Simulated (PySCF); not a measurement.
# Ionisation energy of Lr⁶⁰⁺ by level of theory

Lr⁶⁰⁺ [Kr] 4d7 [4d3/2^4 4d5/2^3, M_J = 9/2] → Lr⁶¹⁺ [Kr] 4d6 [4d3/2^4 4d5/2^2, M_J = 4], as a difference of total energies. Calculation: PySCF 2.14, in an uncontracted even-tempered set (16 s from 11 bohr⁻², ratio 2.8; 14 p from 14 bohr⁻², ratio 2.8; 9 d from 14 bohr⁻², ratio 2.8; 3 f from 55 bohr⁻², ratio 3); the two-component X2C-1e Hamiltonian. Correlated levels: [Ar] 3d10 frozen; the 90 highest virtual spinors dropped. "Screened" scales the spin-orbit matrix elements by Boettger's factors to mimic the two-electron term; Breit and QED terms are absent.

```
                    method  ionisation energy (eV)
           GHF (spin-free)                  4033.5
          GMP2 (spin-free)                  4033.8
 GHF (screened spin-orbit)                  3995.6
GMP2 (screened spin-orbit)                  3995.4
```

Breit and QED terms and the two-electron picture change are absent.

The spin-free rows relax to the high-spin LS determinant and lack the spin-orbit shift.

The labels give the starting determinants; with spin-orbit coupling the two ends relaxed to ⟨J²⟩ = 24.75, ⟨L²⟩ = 16.95, ⟨S²⟩ = 2.72 and ⟨J²⟩ = 20.00, ⟨L²⟩ = 14.20, ⟨S²⟩ = 2.95.

For comparison: 3996 ± 10 eV (theoretical estimate listed by NIST; NIST Atomic Spectra Database, ionization energies).
